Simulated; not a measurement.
Species: the uranium ion U31+. Configuration: [Kr] 4d10 4f14 5s1. Method: scalar-relativistic Kohn-Sham, exchange-only LDA, spin-polarised, spherical densities, point nucleus; open shells are filled with parallel spins first (spin-orbit coupling, left out, can overturn this in heavy ions); computed with a radial shooting solver on a logarithmic mesh with Libxc functionals.

Unscreened Slater integrals over Kohn-Sham orbitals (hartree). They are taken over the spin-up orbitals.

F0(5s,5s): 1.4714
F0(5s,4f): 1.7594
G3(5s,4f): 0.20820
F0(5s,4d): 1.7502
G2(5s,4d): 0.21232
F0(5s,4p): 1.7602
G1(5s,4p): 0.17507
F0(4f,4f): 2.6651
F2(4f,4f): 1.3894
F4(4f,4f): 0.90077
F6(4f,4f): 0.65707
F0(4f,4d): 2.5925
F2(4f,4d): 1.2938
F4(4f,4d): 0.83997
G1(4f,4d): 1.3997
G3(4f,4d): 0.93883
G5(4f,4d): 0.68168
F0(4f,4p): 2.6292
F2(4f,4p): 1.3318
G2(4f,4p): 1.1069
G4(4f,4p): 0.79576
F0(4d,4d): 2.5618
F2(4d,4d): 1.3077
F4(4d,4d): 0.88450
F0(4d,4p): 2.5939
F2(4d,4p): 1.3328
G1(4d,4p): 1.6767
G3(4d,4p): 1.0637
F0(4p,4p): 2.6325
F2(4p,4p): 1.3741

The run behind this took 0.38 s on one thread (processor not recorded).
